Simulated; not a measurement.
Input (B2GP-PLYP/def2-TZVPD):

Input:
```yaml
crystal:
  periodic: [false, false, false]
  atoms:
    - {symbol: Cu, position_ang: [-0.00000000, -0.00000000, -0.05029224]}
    - {symbol: H, position_ang: [0.00000000, 0.00000000, 1.45847494]}
basis:
  gaussian:
    orbitals: def2-TZVPD
hamiltonian:
  xc: {name: B2GP-PLYP}
total_charge: 1
magnetization: {spin_polarized: true, initial_magnetization: 1}
correlation: {electrons: outside_noble_gas}
```

Output:

```
Functional definition: B2GP-PLYP
integrals: 0.02 GiB planned
554 factors; integrals over basis functions are off by at most 8.6e-4 eV
mean field: 0.19 GiB planned
mean field evaluation 1: about -44604.8350 eV, gradient 1.3e2 eV
mean field evaluation 2: about -44604.9159 eV, gradient 1.3e2 eV
mean field evaluation 4: about -44627.3849 eV, gradient 3.3e1 eV
mean field evaluation 8: about -44630.6243 eV, gradient 6.9e-1 eV
mean field evaluation 16: about -44630.7433 eV, gradient 4.8e-2 eV
mean field evaluation 32: about -44630.7437 eV, gradient 8.1e-6 eV
mean field evaluation 64: about -44562.6098 eV, gradient 7.2e1 eV
mean field -44630.74370174 eV, -1640.1495792344 hartree, gradient 7.4e-6 eV, S^2 0.762790; 6 other end points of the search recorded, 0 dependent functions left out
9 core orbitals not correlated
reference -44630.74379337 eV, -1640.1495826017 hartree; 6, 5 occupied and 42, 43 virtual orbitals, 554 factors
second order -12.46390398 eV of doubles, -0.00000000 eV of singles
Total energy: -44635.23079881 eV, -1640.3144770101 hartree
```

The spin state was set by rule; other spins were not relaxed.
